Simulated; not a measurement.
Reactions of C3H8BCl (`BC(Cl)CC`).

Isolated molecules relaxed with PBE0-D4/def2-TZVP; ΔE leaves out vibrations. CCSD(T)/CBS is the MP2 limit (def2-TZVPP, def2-QZVPP) plus CCSD(T) − MP2 in def2-TZVPP, frozen cores. This one scheme is used for every species. For Ge outer-core shells are correlated without core-valence functions, which leaves a few kJ/mol of doubt a bond. Scalar relativity is left out up to krypton. One conformer a species, not always the lowest. Close contacts that the SMILES don't draw, and that count in the energies: Cl···B 2.13 Å in `BC(Cl)CC`; Cl···B 2.13 Å in `BC(C)Cl`.

| reaction | CCSD/CBS(def2) (kcal/mol) | CCSD(T)/CBS(def2) (kcal/mol) |
| --- | --- | --- |
| `BC(Cl)CC` + `F[CH]([GeH3])CCl` → `B[CH](F)[GeH3]` + `CCC(Cl)CCl` | -2.7 | -2.6 |
| `BC(Cl)CC` + `C#C[SiH2]O` → `BO[SiH2]C#C` + `CCCCl` | -30.8 | -29.4 |
| `BC(Cl)CC` + H₂O → `CCC(O)Cl` + BH₃ | 18.7 | 19.9 |
| `BC(Cl)CC` + `[NH2][ZnH]` → `[BH2][Zn][NH2]` + `CCCCl` | 5.8 | 7.1 |
| `BC(Cl)CC` → `CB(C)CCl` | -20.9 | -20.1 |
| `BC(Cl)CC` + H₂ → `BC(C)Cl` + CH₄ | -16.7 | -15.8 |

Largest T1 diagnostic: 0.016, for `[NH2][ZnH]`.

Wall-clock times of runs on species here: CCSD(T)/def2-TZVPP single point (14 runs), 0.1 s to 7.6 min each. They ran on 2 to 4 threads of various AMD EPYC, Arm Neoverse and Intel Xeon processors (where recorded), plus one NVIDIA H100 GPU for 2 of the runs. Some shared hosts and GPUs; development build.
